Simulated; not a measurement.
Consider the substitution at a C–Te bond: `[CH3][Zn][Te]C` + `OCS[SiH3]` → `COCS[SiH3]` + `[CH3][Zn][TeH]`.

Program: an electronic-structure code. Geometries: PBE0-D4/def2-TZVP. ΔE: electronic, gas phase. CCSD(T)/CBS is the MP2 limit (def2-TZVPP, def2-QZVPP) plus CCSD(T) − MP2 in def2-TZVPP, frozen cores. Functionals use def2-TZVPP. B3LYP here is the variant with VWN-RPA as its local correlation; programs differ in this. Elements past krypton have def2 core potentials. For Te outer-core shells are correlated without core-valence functions, which leaves a few kJ/mol of doubt a bond. Scalar relativity is left out up to krypton. Each species was taken in one conformer, which may not be the lowest.

`[CH3][Zn][Te]C`:

```xyz
10

C    -0.771   -1.014    2.262
Zn   -0.082    0.312    1.016
Te    0.801    2.013   -0.572
C     0.698    0.765   -2.334
H    -1.835   -1.190    2.090
H    -0.239   -1.961    2.148
H    -0.641   -0.669    3.291
H     1.062    1.379   -3.156
H     1.337   -0.106   -2.217
H    -0.330    0.470   -2.527
```

`OCS[SiH3]`:

Cartesian coordinates in Å:
```
O -0.577 1.984 0.346
C 0.272 1.048 0.923
S 1.386 0.192 -0.262
Si 0.084 -1.384 -0.847
H -1.164 1.537 -0.271
H 0.935 1.592 1.595
H -0.264 0.288 1.501
H 0.761 -2.131 -1.933
H -1.211 -0.839 -1.347
H -0.221 -2.287 0.295
```

`COCS[SiH3]`:

```xyz
13

C     1.724   -0.237   -0.844
O     1.145   -0.027    0.423
C     0.353    1.106    0.502
S    -1.213    1.030   -0.461
Si   -2.003   -0.752    0.406
H     2.348    0.618   -1.135
H     0.957   -0.393   -1.610
H     2.347   -1.126   -0.764
H     0.105    1.247    1.553
H     0.868    1.997    0.122
H    -1.319   -1.977   -0.081
H    -1.883   -0.684    1.886
H    -3.430   -0.800    0.001
```

`[CH3][Zn][TeH]`:

```xyz
7

C    -0.612    0.858    0.916
Zn   -0.031   -0.523   -0.322
Te    0.711   -2.296   -1.909
H    -0.712    0.452    1.925
H     0.115    1.672    0.941
H    -1.577    1.267    0.608
H     2.105   -1.430   -2.158
```

Problem. Is it downhill or uphill in electronic energy at CCSD(T)/CBS, and by how much? (An estimate is asked.)

Solution. Computed: Uphill: ΔE = +29.9 kJ/mol.

Problem. What do these levels give: r2SCAN-D4, B3LYP-D4, ωB97M-V, r2SCAN, PBE0, B3LYP, HF/def2-TZVPP, MP2/def2-TZVPP, SCS-MP2/def2-TZVPP, MP2/def2-QZVPP, SCS-MP2/def2-QZVPP, CCSD/CBS(def2)? (Estimate.)

Solution. The calculation gave: r2SCAN-D4 23.0, B3LYP-D4 21.5, ωB97M-V 21.3, r2SCAN 23.7, PBE0 25.6, B3LYP 23.6, HF/def2-TZVPP 13.5, MP2/def2-TZVPP 29.3, SCS-MP2/def2-TZVPP 25.6, MP2/def2-QZVPP 33.9, SCS-MP2/def2-QZVPP 30.0, CCSD/CBS(def2) 28.4 kJ/mol.

Largest T1 diagnostic among the species: 0.013.

In def2-TZVPP, CCSD(T) changes the Hartree–Fock value by +9.1 kJ/mol (the triples alone add +1.5 kJ/mol) and MP2 by +15.9 kJ/mol.

Wall times of runs on species here (7 to 13 atoms): PBE0-D4/def2-TZVPP single point (4 runs), 1.8 to 4.3 s each; B3LYP-D4/def2-TZVPP single point (4 runs), 2.8 to 6.5 s each; B97M-V/def2-TZVPP single point (3 runs), 5.5 to 14 s each; MP2/def2-QZVPP single point (2 runs), 27 to 29 s each; PBE0-D4/def2-TZVP relaxation (4 runs), 11 to 88 s each; CCSD(T)/def2-TZVPP single point (2 runs), 2.1 to 3.1 min each. They ran on 2 to 4 threads of various AMD EPYC, Arm Neoverse and Intel Xeon processors. The hosts were shared, so the times are rough. The program was a development build.
